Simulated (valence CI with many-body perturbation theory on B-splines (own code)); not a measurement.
# Rn LV: electric-dipole lines

Level of theory: configuration interaction combined with many-body perturbation theory (CI+MBPT): four valence electrons over a frozen Dirac-Fock core [Ar] 3d10, radial functions for each j: 11 s, 11 p, 9 d, 7 f, 5 g, 2 h, 1 i, with the one-electron correlation potential Σ1, the two-electron term Σ2, the three-electron term Σ3, Breit, model QED; selected CI, second order for the rest (own B-spline code, finite nucleus).

No measured spectrum was set against this ion. As an estimate, large intervals hold to a few tenths of a per cent, small ones and those within an open d or f shell to about a per cent.

Lines 101 to 150 of 256 in falling wavelength, among levels below 6782.3 × 10³ cm⁻¹, chosen from the strongest by gf and those to the six lowest levels. Wavelengths and rates use the calculated energies. Electric multipoles are in the length gauge, E1 and E2 with the static RPA response of the core. Weak lines are less certain than strong ones. Lines between different terms over intervals too small for the method are left out, as are lines whose strength nearly cancels. The highest levels of a list are the least certain.

Levels are named by their leading jj configuration (3d3/2^4 stands for four electrons in 3d with j = 3/2), which in mixed levels can hold well under half, so a name can repeat and another be missing. Letters in brackets count levels of one name in rising energy.

| λ vac (Å) | Upper | Lower | A (s⁻¹) | S (a.u.) with core polarisation | S without |
| --- | --- | --- | --- | --- | --- |
| 49.02 | (4s^2 4p1/2 4f5/2) J=2 | (4s^2 4p1/2 4d3/2) J=1 | 2.28e+11 | 6.62e-02 | 6.92e-02 |
| 48.96 | (4s 4p1/2 4p3/2 4d5/2) J=0 | (4s 4p1/2 4p3/2^2) J=1 [a] | 3.19e+11 | 1.85e-02 | 1.94e-02 |
| 48.94 | (4s^2 4p3/2 4d5/2) J=1 | (4s^2 4p3/2^2) J=0 | 6.61e+11 | 1.15e-01 | 1.20e-01 |
| 48.91 | (4s 4p1/2 4p3/2 4d5/2) J=3 [d] | (4s 4p1/2 4p3/2^2) J=2 [b] | 8.83e+11 | 3.57e-01 | 3.74e-01 |
| 48.84 | (4s 4p1/2 4p3/2 4d5/2) J=2 [c] | (4s 4p1/2 4p3/2^2) J=1 [a] | 3.68e+11 | 1.06e-01 | 1.11e-01 |
| 48.74 | (4s 4p1/2 4p3/2 4d5/2) J=2 [d] | (4s 4p1/2 4p3/2^2) J=1 [b] | 7.61e+11 | 2.18e-01 | 2.28e-01 |
| 48.74 | (4s 4p1/2 4p3/2 4d5/2) J=1 [b] | (4s 4p1/2 4p3/2^2) J=0 | 3.92e+11 | 6.71e-02 | 7.04e-02 |
| 48.63 | (4s 4p1/2 4p3/2 4d5/2) J=3 [a] | (4s 4p1/2 4p3/2^2) J=2 [a] | 4.37e+11 | 1.74e-01 | 1.82e-01 |
| 48.40 | (4s 4p1/2 4p3/2 4d5/2) J=2 [d] | (4s 4p1/2 4p3/2^2) J=2 [b] | 1.50e+11 | 4.19e-02 | 4.40e-02 |
| 48.03 | (4s 4p1/2 4p3/2 4d5/2) J=2 [d] | (4s 4p1/2 4p3/2^2) J=1 [a] | 2.87e+11 | 7.84e-02 | 8.23e-02 |
| 47.95 | (4s 4p1/2 4p3/2 4d5/2) J=3 [c] | (4s 4p1/2 4p3/2^2) J=3 | 2.67e+10 | 1.02e-02 | 1.07e-02 |
| 47.63 | (4s 4p1/2 4p3/2 4d5/2) J=4 [c] | (4s 4p1/2 4p3/2^2) J=3 | 5.99e+11 | 2.88e-01 | 3.01e-01 |
| 47.59 | (4s 4p1/2 4p3/2 4d5/2) J=3 [b] | (4s 4p1/2 4p3/2^2) J=2 [a] | 3.60e+11 | 1.34e-01 | 1.41e-01 |
| 47.54 | (4s 4p1/2 4p3/2 4d5/2) J=1 [a] | (4s 4p1/2 4p3/2^2) J=2 [a] | 8.68e+10 | 1.38e-02 | 1.45e-02 |
| 47.53 | (4s^2 4p3/2 4d5/2) J=3 | (4s^2 4p3/2^2) J=2 | 1.28e+12 | 4.76e-01 | 4.99e-01 |
| 47.51 | (4s 4p1/2^2 4d5/2) J=2 | (4s 4p1/2^2 4p3/2) J=2 | 9.08e+10 | 2.40e-02 | 2.52e-02 |
| 47.37 | (4s 4p1/2 4p3/2 4d5/2) J=1 [c] | (4s 4p1/2 4p3/2^2) J=0 | 6.11e+10 | 9.62e-03 | 1.01e-02 |
| 46.83 | (4s^2 4p3/2 4d5/2) J=1 | (4s^2 4p3/2^2) J=2 | 1.25e+11 | 1.90e-02 | 2.00e-02 |
| 46.61 | (4s 4p1/2^2 4f5/2) J=2 | (4s 4p1/2^2 4d3/2) J=2 | 7.78e+10 | 1.94e-02 | 2.04e-02 |
| 46.44 | (4s 4p1/2^2 4f5/2) J=3 | (4s 4p1/2^2 4d3/2) J=2 | 3.69e+11 | 1.28e-01 | 1.34e-01 |
| 46.11 | (4s^2 4p1/2 4f5/2) J=3 | (4s^2 4p1/2 4d3/2) J=2 | 3.52e+11 | 1.19e-01 | 1.25e-01 |
| 45.99 | (4s 4p1/2 4p3/2 4d5/2) J=3 [c] | (4s 4p1/2 4p3/2^2) J=2 [a] | 4.30e+11 | 1.45e-01 | 1.52e-01 |
| 45.87 | (4s 4p1/2 4p3/2 4d5/2) J=2 [c] | (4s 4p1/2 4p3/2^2) J=3 | 3.86e+10 | 9.18e-03 | 9.65e-03 |
| 45.79 | (4s 4p1/2^2 4f5/2) J=2 | (4s 4p1/2^2 4d3/2) J=1 | 4.73e+11 | 1.12e-01 | 1.17e-01 |
| 45.60 | (4s 4p1/2 4p3/2 4d5/2) J=3 [d] | (4s 4p1/2 4p3/2^2) J=3 | 9.91e+10 | 3.25e-02 | 3.41e-02 |
| 44.86 | (4s^2 4p1/2 4f5/2) J=2 | (4s^2 4p1/2 4d3/2) J=2 | 5.59e+10 | 1.25e-02 | 1.31e-02 |
| 43.41 | (4s 4p1/2 4p3/2 4d5/2) J=2 [d] | (4s 4p1/2 4p3/2^2) J=2 [a] | 4.82e+10 | 9.73e-03 | 1.02e-02 |
| 43.29 | (4s 4p1/2 4p3/2 4d3/2) J=4 | (4s^2 4p1/2 4d5/2) J=3 | 3.71e+10 | 1.34e-02 | 1.40e-02 |
| 43.20 | (4s^2 4p1/2 4f7/2) J=3 | (4s^2 4p1/2 4d3/2) J=2 | 2.97e+07 | 8.28e-06 | 8.68e-06 |
| 41.89 | (4p1/2^2 4p3/2^2) J=2 | (4s^2 4p1/2 4d3/2) J=2 | 8.41e+07 | 1.53e-05 | 1.61e-05 |
| 41.29 | (4s 4p1/2 4p3/2 4d3/2) J=3 [b] | (4s^2 4p1/2 4d5/2) J=2 | 3.62e+10 | 8.81e-03 | 9.26e-03 |
| 38.09 | (4s^2 4p1/2 4f5/2) J=2 | (4s 4p1/2^2 4p3/2) J=1 | 8.47e+10 | 1.16e-02 | 1.21e-02 |
| 37.66 | (4s 4p1/2 4p3/2^2) J=2 [a] | (4s^2 4p1/2 4p3/2) J=2 | 1.61e+10 | 2.13e-03 | 2.24e-03 |
| 37.61 | (4s 4p1/2 4p3/2 4d5/2) J=2 [a] | (4s^2 4p1/2 4d5/2) J=2 | 3.11e+11 | 4.08e-02 | 4.29e-02 |
| 37.60 | (4s 4p1/2 4p3/2 4d3/2) J=1 [a] | (4s^2 4p1/2 4d3/2) J=2 | 1.51e+10 | 1.19e-03 | 1.25e-03 |
| 37.53 | (4s 4p1/2 4p3/2 4d3/2) J=2 [a] | (4s^2 4p1/2 4d3/2) J=2 | 5.51e+10 | 7.19e-03 | 7.56e-03 |
| 37.13 | (4s 4p1/2 4p3/2 4d3/2) J=3 [a] | (4s^2 4p1/2 4d3/2) J=2 | 2.74e+10 | 4.84e-03 | 5.08e-03 |
| 37.07 | (4s 4p1/2 4p3/2^2) J=2 [a] | (4s^2 4p1/2 4p3/2) J=1 | 5.94e+11 | 7.46e-02 | 7.85e-02 |
| 36.95 | (4s 4p1/2 4p3/2 4d5/2) J=3 [a] | (4s^2 4p1/2 4d5/2) J=3 | 9.52e+10 | 1.66e-02 | 1.75e-02 |
| 36.89 | (4s^2 4p1/2 4f5/2) J=3 | (4s 4p1/2^2 4p3/2) J=2 | 1.53e+08 | 2.65e-05 | 2.79e-05 |
| 36.45 | (4s 4p1/2 4p3/2^2) J=3 | (4s^2 4p1/2 4p3/2) J=2 | 4.49e+11 | 7.51e-02 | 7.90e-02 |
| 36.34 | (4s 4p1/2 4p3/2 4d5/2) J=3 [b] | (4s^2 4p1/2 4d5/2) J=3 | 2.97e+11 | 4.93e-02 | 5.19e-02 |
| 36.08 | (4s^2 4p1/2 4f5/2) J=2 | (4s 4p1/2^2 4p3/2) J=2 | 2.07e+09 | 2.40e-04 | 2.52e-04 |
| 36.05 | (4s 4p1/2 4p3/2 4d5/2) J=4 [b] | (4s^2 4p1/2 4d5/2) J=3 | 2.39e+11 | 4.98e-02 | 5.24e-02 |
| 36.00 | (4s 4p1/2 4p3/2 4d5/2) J=2 [b] | (4s^2 4p1/2 4d5/2) J=3 | 3.24e+11 | 3.73e-02 | 3.93e-02 |
| 35.93 | (4p1/2^2 4p3/2^2) J=2 | (4s 4p1/2^2 4p3/2) J=1 | 1.01e+12 | 1.15e-01 | 1.21e-01 |
| 35.44 | (4s 4p3/2^3) J=2 | (4s^2 4p3/2^2) J=2 | 1.96e+12 | 2.15e-01 | 2.26e-01 |
| 35.29 | (4s 4p1/2 4p3/2 4d5/2) J=3 [c] | (4s^2 4p1/2 4d5/2) J=2 | 1.73e+12 | 2.63e-01 | 2.77e-01 |
| 35.23 | (4s 4p1/2 4p3/2 4d5/2) J=4 [c] | (4s^2 4p1/2 4d5/2) J=3 | 1.06e+12 | 2.05e-01 | 2.16e-01 |
| 35.22 | (4s 4p1/2 4p3/2 4d3/2) J=1 [d] | (4s^2 4p1/2 4d3/2) J=1 | 9.91e+11 | 6.41e-02 | 6.75e-02 |

Cost: the run behind this took 2.7 min of wall time on one thread of Intel Xeon 6975P-C (Granite Rapids). The host was shared, so the time is rough.
